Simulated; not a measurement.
All-electron atom: Es79+ in [Ar] 3d2.

Method: scalar-relativistic Kohn-Sham, r2SCAN, spin-polarised, spherical densities, finite nucleus; open shells are filled with parallel spins first (spin-orbit coupling, left out, can overturn this in heavy ions); meta-GGA in the generalised Kohn-Sham scheme; Fermi nuclear charge, rms radius 5.85 fm (estimated from 0.836 A^(1/3) + 0.57 fm); computed with a radial shooting solver on a logarithmic mesh with Libxc functionals.

Energy parts (eV):
| part | energy |
|---|---|
| total | -710449.58 |
| kinetic | 902305.86 |
| electron-nucleus | -1672615.83 |
| Hartree | 67476.68 |
| exchange-correlation | -7616.29 |

Orbitals (lengths in bohr, moments of r in powers of bohr):
orbital  occ.  eigenvalue (eV)      <r>  <1/r>       <r^4>
1s up       1        -146066.4  0.01219  140.9   1.311e-07
1s down     1        -146066.4  0.01219  140.9   1.311e-07
2s up       1        -33577.82  0.05084  33.49  0.00001676
2s down     1        -33558.47  0.05081  33.51  0.00001672
2p up       3        -28425.41  0.04832  26.73  0.00001632
2p down     3        -28408.21  0.04829  26.75  0.00001627
3s up       1        -12987.58   0.1263  12.88   0.0004938
3s down     1        -12962.14   0.1264  12.86   0.0004957
3p up       3        -11523.86   0.1299  11.02   0.0005829
3p down     3        -11499.47   0.1300  11.00   0.0005854
3d up       2        -10561.08   0.1168  10.12   0.0004109
3d down     0        -10529.33   0.1169  10.11   0.0004135
4s up       0        -6698.039   0.2412  6.579    0.005948
4s down     0        -6681.549   0.2413  6.580    0.005970
4p up       0        -6122.404   0.2515  5.841    0.007215
4p down     0        -6105.196   0.2517  5.840    0.007254

The highest occupied level is 3d up at -10561.1 eV. The spin density at the nucleus is -177.1 e/bohr^3 (1s -26.5, 2s -966.8, 3s 816.2). Spin moment in Bohr magnetons: 2. Summed over all electrons, <r^2> = 0.2091 bohr^2, which gives a Langevin (diamagnetic) susceptibility term of -0.166 x 10^-6 cm^3/mol. For comparison, the ionisation energy in NIST's Atomic Spectra Database is 10810 eV (theoretical). In exact Kohn-Sham theory the highest level is minus the ionisation energy, but local and semilocal functionals leave it too shallow, through self-interaction and a potential that decays too fast; potentials with the right tail come closer. The density falls to 0.001 e/bohr^3 at r = 0.44 bohr. The electron density at the nucleus is 1.247e+07 e/bohr^3 (large components only).

The calculation behind this took 0.12 s of wall time on one thread (processor not recorded).
